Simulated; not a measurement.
Compare A (`C1[SiH2][GeH2][S]1`) with its isomer B (`[SiH3][C](=S)[GeH3]`).

Gas-phase electronic energies from the program, PBE0-D4/def2-TZVP geometries. CCSD(T)/CBS is the MP2 limit (def2-TZVPP, def2-QZVPP) plus CCSD(T) − MP2 in def2-TZVPP, frozen cores. Functionals use def2-TZVPP. B3LYP here is the variant with VWN-RPA as its local correlation; programs differ in this. For Ge outer-core shells are correlated without core-valence functions, which leaves a few kJ/mol of doubt a bond. Scalar relativity is left out up to krypton.

Which isomer does CCSD(T)/CBS put lower? Give the gap. (Estimate.)

The program gave: A, by 155.8 kJ/mol.

Give E(B) − E(A) in kJ/mol with B3LYP, r2SCAN-D4, ωB97M-V, CCSD/def2-TZVPP, MP2/def2-TZVPP, B3LYP-D4, PBE-D4. (Best estimate.)

The calculation gave: B3LYP 149.2, r2SCAN-D4 168.8, ωB97M-V 164.5, CCSD/def2-TZVPP 151.4, MP2/def2-TZVPP 156.3, B3LYP-D4 151.3, PBE-D4 171.2. None reverses the order clearly.

Largest T1 diagnostic: 0.014.

From PBE to PBE0 (25 % exact exchange), in def2-TZVPP and without D4, E(B) − E(A) moves by +12.6 kJ/mol.

Wall-clock times of runs on species here (10 atoms): PBE-D4/def2-TZVPP single point (2 runs), 2.6 to 3.1 s each; CCSD(T)/def2-TZVPP single point (2 runs), 2.4 to 2.8 min each. They ran on 4 threads of Arm Neoverse V1 or Arm Neoverse V2. The hosts were shared with other jobs. The program was a development build.
